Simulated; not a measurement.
```yaml
crystal:
  periodic: [false, false, false]
  atoms:
    - {symbol: Ag, position_ang: [-1.294933, -1.312641, 0.004663]}
    - {symbol: N, position_ang: [1.008685, -1.015223, 0.058965]}
    - {symbol: C, position_ang: [1.339097, 0.363316, -0.320470]}
    - {symbol: C, position_ang: [0.344978, 1.344204, 0.315268]}
    - {symbol: N, position_ang: [-1.029002, 0.994020, -0.062837]}
    - {symbol: H, position_ang: [1.316191, -1.254867, 1.010452]}
    - {symbol: H, position_ang: [1.394515, -1.731679, -0.568042]}
    - {symbol: H, position_ang: [2.376473, 0.659110, -0.043772]}
    - {symbol: H, position_ang: [1.270344, 0.436984, -1.426376]}
    - {symbol: H, position_ang: [0.420354, 1.277411, 1.421185]}
    - {symbol: H, position_ang: [0.626011, 2.385392, 0.037418]}
    - {symbol: H, position_ang: [-1.272550, 1.294852, -1.015472]}
    - {symbol: H, position_ang: [-1.750723, 1.372178, 0.562870]}
    - {symbol: Br, position_ang: [-3.788846, -1.010535, 0.057303]}
    - {symbol: Br, position_ang: [-0.960605, -3.802552, -0.031165]}
basis:
  gaussian: {orbitals: def2-SVPD}
magnetization: {spin_polarized: true, initial_magnetization: 1}
hamiltonian: {xc: {name: HF}}
correlation: {active_space: {window: {electrons: 6, orbitals: 2}}}
output: {forces: true}
```

```sh
$ dft run in.yaml --threads 6 --pin off --events-out ev --progress --plain --max-ram 7833MiB
```

Shortened log:

```
Error: invalid value for `correlation.active_space`: it starts from restricted Hartree–Fock orbitals; set hamiltonian.xc: hf without magnetization.spin_polarized
```

In the def2 sets Ag takes a core potential; there is no spin–orbit coupling.

Cost: the run behind this (15 atoms in its input) lasted 0.05 s of wall time on 6 threads of Intel Xeon at 2.7 GHz. The host was shared, so the time is rough. The program was a development build.
